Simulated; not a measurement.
Reactions of C$_{2}$H$_{7}$FSSi (`C[SiH2]SCF`).

Computed with an electronic-structure code on PBE0-D4/def2-TZVP structures; ΔE is electronic, products minus reactants. CCSD(T)/CBS adds triple-zeta CCSD(T) − MP2 to the extrapolated MP2 energy (def2 sets, frozen cores). This one scheme is used for every species. DFT in def2-TZVPP. B3LYP here is the variant with VWN-RPA as its local correlation; programs differ in this. def2 core potentials past Kr. For Sn outer-core shells are correlated without core-valence functions, which leaves a few kJ/mol of doubt a bond. Each species was taken in one conformer, which may not be the lowest. Close contacts that the SMILES don't draw, and that count in the energies: Al···F 1.96 Å in `FC[S][AlH][F]`.

```tsv
reaction	ωB97M-V (kcal/mol)	HF/CBS(def2) (kcal/mol)	B3LYP-D4 (kcal/mol)
`C[SiH2]SCF` + `CO[SiH2]Cl` → `C[SiH2]O[SiH2]Cl` + `CSCF`	-24.6	-27.9	-24.5
`C[SiH2]SCF` + silanol → `C[SiH2][SiH2]O` + `FCS`	17.4	17.8	15.9
`C[SiH2]SCF` + `FCCl` → `C[SiH2]C(F)Cl` + `FCS`	17.3	18.9	17.5
`C[SiH2]SCF` + `[F][AlH][O][SiH3]` → `C[SiH2]O[SiH3]` + `FC[S][AlH][F]`	-3.7	-4.2	-1.7
`C[SiH2]SCF` + `FC1BN1` → `CN1BC1F` + `FCS[SiH3]`	15.1	12.1	13.5
`C[SiH2]SCF` + `C[S][SnH3]` → `FCS[SiH3]` + `CC[S][SnH3]`	11.4	10.3	10.9
`C[SiH2]SCF` + acetic acid → `C[SiH2]OC(C)=O` + `FCS`	-6.3	-10.7	-6.4
`C[SiH2]SCF` + `BO` → `BO[SiH2]C` + `FCS`	-6.7	-13.1	-7.2
`C[SiH2]SCF` + `O[SiH2]F` → `C[SiH2]O[SiH2]F` + `FCS`	-12.1	-18.8	-13.0
`C[SiH2]SCF` + `[OH][Sn][Cl]` → `C[O][Sn][Cl]` + `FCS[SiH3]`	22.7	19.4	20.6
```

(1) Give the CCSD(T)/CBS values in the same order. (Estimate.)

Largest T1 diagnostic: 0.017, for `C[O][Sn][Cl]`.

Answers

(1) Computed: -25.4, 16.8, 17.9, -3.7, 14.5, 10.4, -6.5, -6.8, -12.3, 22.8 kcal/mol.

Wall times of runs on species here (4 to 14 atoms): PBE0-D4/def2-TZVPP single point (25 runs), 0.6 to 9.6 s each on 2 to 4 threads, plus one NVIDIA H100 GPU for one of the runs; PBE0-D4/def2-TZVP vibrational analysis (21 runs), 9.5 s to 9.2 min each on 2 to 4 threads. They ran on various AMD EPYC, Arm Neoverse and Intel Xeon processors (where recorded). Some hosts and some GPUs were shared, and the program was a development build.
